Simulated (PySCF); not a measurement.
# ³¹P chemical shifts

PySCF 2.14.0 with density-fitted response routines calculation with geometry: GFN2-xTB and σ from GIAO-PBE0/pcSseg-1; equivalent nuclei averaged, single conformer, relativity neglected, in vacuum.

Shieldings were converted by a linear fit to measured shifts: ³¹P: δ = 270.09 − 0.828σ (rms 18.1 ppm, 64 shifts vs H3PO4, solution or neat liquid). A few per cent of atoms miss by over 2 rms, more outside the fitted compound classes.

**Question.** Give the ³¹P shifts of `C=C[C@@H]1C[Si@@H](P)[C@H]1F`, `CC#C[Si@H](P)CCF`, `C=C[C@@H]1C[Si@@H](P)[C@@H]1F`, `C=C[C@@H]1C[Si@H](P)[C@@H]1F`, `C=CC[SiH2]S[SiH2]P`, `C=C/C=C(/F)[Si@@H](C)P`, `C[C@@H]1C=C(F)[Si@H](P)C1`, `C=C/C=C(\F)[Si@@H](C)P`, `FCC1=CC[Si@@H](P)C1`.

**Answer.** 
```json
{"compound": "C=C[C@@H]1C[Si@@H](P)[C@H]1F", "environment": "phosphorus bonded to Si, 2 H", "δ (ppm)": "-254.8"}
{"compound": "CC#C[Si@H](P)CCF", "environment": "phosphorus bonded to Si, 2 H", "δ (ppm)": "-232.8"}
{"compound": "C=C[C@@H]1C[Si@@H](P)[C@@H]1F", "environment": "phosphorus bonded to Si, 2 H", "δ (ppm)": "-248.6"}
{"compound": "C=C[C@@H]1C[Si@H](P)[C@@H]1F", "environment": "phosphorus bonded to Si, 2 H", "δ (ppm)": "-251.8"}
{"compound": "C=CC[SiH2]S[SiH2]P", "environment": "phosphorus bonded to Si, 2 H", "δ (ppm)": "-236.8"}
{"compound": "C=C/C=C(/F)[Si@@H](C)P", "environment": "phosphorus bonded to Si, 2 H", "δ (ppm)": "-237.3"}
{"compound": "C[C@@H]1C=C(F)[Si@H](P)C1", "environment": "phosphorus bonded to Si, 2 H", "δ (ppm)": "-239.2"}
{"compound": "C=C/C=C(\\F)[Si@@H](C)P", "environment": "phosphorus bonded to Si, 2 H", "δ (ppm)": "-235.5"}
{"compound": "FCC1=CC[Si@@H](P)C1", "environment": "phosphorus bonded to Si, 2 H", "δ (ppm)": "-232.2"}
```

Run times: 9 timed runs behind this (PBE0/pcSseg-1 NMR shielding; inputs of 18 atoms) took 39 to 90 s of wall time each (median 41 s), on one thread of Arm Neoverse V1 or Intel Xeon at 2.5 GHz. The hosts were shared with other jobs, which can slow a run.
